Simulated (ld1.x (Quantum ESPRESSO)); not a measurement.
## Pseudopotential generation for platinum: ultrasoft, PW91, fully relativistic.

ld1.x (Quantum ESPRESSO) 7.5 was run on this input:

```
&input
   title='Pt', zed=78., rel=2, dft='PW91', iswitch=3,
   config='[Xe] 4f14 5d9 6s1 6p0', rel_dist='average',
   nld=5, rlderiv=2.15, eminld=-9.0, emaxld=5.0, deld=0.04
 /
 &inputp
   pseudotype=3, tm=.true., lloc=-1, rcloc=0.55,
   nlcc=.false.,
   which_augfun='PSQ', rmatch_augfun_nc=.true.,
   file_pseudopw='Pt.UPF', file_wfcaegen='ae.wfc', file_wfcncgen='nc.wfc', file_beta='beta', file_chi='chi', file_wfcusgen='us.wfc'
 /
6
5S  1  0   2.00   0.00  1.20  1.55  0.0
6S  2  0   1.00   0.00  1.20  1.55  0.0
5P  2  1   6.00   0.00  0.40  0.50  0.0
6P  3  1   0.00   0.00  0.40  0.50  0.0
5D  3  2   9.00   0.00  1.60  1.95  0.0
5D  3  2   0.00   4.40  1.60  1.95  0.0
 &test
   configts(1)='5s2 5p6 5d9 6s1 6p0'
 /
```

Command:

```bash
ld1.x < Pt.in > Pt.out
```

Resulting log (shortened: banner, matrices, multipoles, cross overlaps and the repeated all-electron block are left out):

```
[... start of the log left out ...]

     --------------------- Generating US pseudopotential ---------------------

      Generating local potential from pseudized AE potential:
      Matching radius rcloc =   0.5500

      Local pseudo, rcloc= 0.545 Estimated cut-off energy=    82.44 Ry

     Fully relativistic calculation: |psi|^2

     Wfc 5S LC norm =  0.99944829 SC norm =  0.00055165 missing  0.00000006

     Wfc 6S LC norm =  0.99994346 SC norm =  0.00005305 missing  0.00000349

     Wfc 5P LC norm =  0.99953216 SC norm =  0.00046775 missing  0.00000009

     Wfc 5P LC norm =  0.99960575 SC norm =  0.00039370 missing  0.00000055

     Wfc 6P LC norm =  0.99997804 SC norm =  0.00002115 missing  0.00000081

     Wfc 6P LC norm =  0.99998496 SC norm =  0.00001207 missing  0.00000297

     Wfc 5D LC norm =  0.99980242 SC norm =  0.00019755 missing  0.00000004

     Wfc 5D LC norm =  0.99982011 SC norm =  0.00017389 missing  0.00000600
      Wfc-us  5S rcutus= 1.558  Estimated cut-off energy=    23.03 Ry
      Wfc-us  6S rcutus= 1.558  Estimated cut-off energy=    46.26 Ry
      Wfc-us  5P rcutus= 0.506  Estimated cut-off energy=   482.02 Ry
      l=   1 integral=    0.000036001 r(ikk)     0.580300720

 %%%%%%%%%%%%%%%%%%%%%%%%%%%%%%%%%%%%%%%%%%%%%%%%%%%%%%%%%%%%%%%%%%%%%%%%%%%%%%
     Error in routine compute_chi (1):
     chi too large beyond r_c
 %%%%%%%%%%%%%%%%%%%%%%%%%%%%%%%%%%%%%%%%%%%%%%%%%%%%%%%%%%%%%%%%%%%%%%%%%%%%%%

     stopping ...
```

The run stopped because the function χ = (ε − T − V_loc)φ does not vanish beyond the cutoff radius.

The run took about 0.26 s on one core of a shared server CPU.
